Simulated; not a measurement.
Question: The mean radii <r> (bohr) of the occupied orbitals of an atom or ion are listed with their occupations. Method: scalar-relativistic Kohn-Sham, Slater X-alpha with alpha = 0.743, spin-polarised, spherical densities, point nucleus; computed with a radial shooting solver on a logarithmic mesh with Libxc functionals.

orbital  occ.      <r>
1s down     1  0.01257
1s up       1  0.01257
2s up       1  0.05275
2s down     1  0.05275
2p up       3  0.04997
2p down     3  0.04997
3s up       1   0.1363
3s down     1   0.1363
3p up       3   0.1419
3p down     3   0.1418
3d up       5   0.1294
3d down     5   0.1293
4s up       1   0.2933
4s down     1   0.2933
4p up       3   0.3185
4p down     3   0.3185
4d up       5   0.3294
4d down     5   0.3293
4f up       7   0.3207
4f down     7   0.3206
5s up       1   0.5997
5s down     1   0.5986
5p up       3   0.6788
5p down     3   0.6772
5d up       5   0.7879
5d down     5   0.7860
6s up       1    1.319
6s down     1    1.330
6p up       3    1.667
6p down     3    1.702
5f up       7    1.211
7s up       1    3.880
7s down     1    4.056
5f down     2    1.282

Name the element and its charge. Open shells, if any, are filled with parallel spins first.

Answer: Z = 97, berkelium, charge 0: Bk in [Rn] 5f9 7s2. The 1s radius gives Z: for a bare nucleus <r> = (2 gamma + 1)/(2Z) with gamma = sqrt(1 - (Z/c)^2), 0.01244 bohr for Z = 97, and screening makes it slightly larger (0.01257 here). The occupations add up to 97, and the charge is Z minus that.

The calculation behind this took 0.42 s on one thread (processor not recorded).
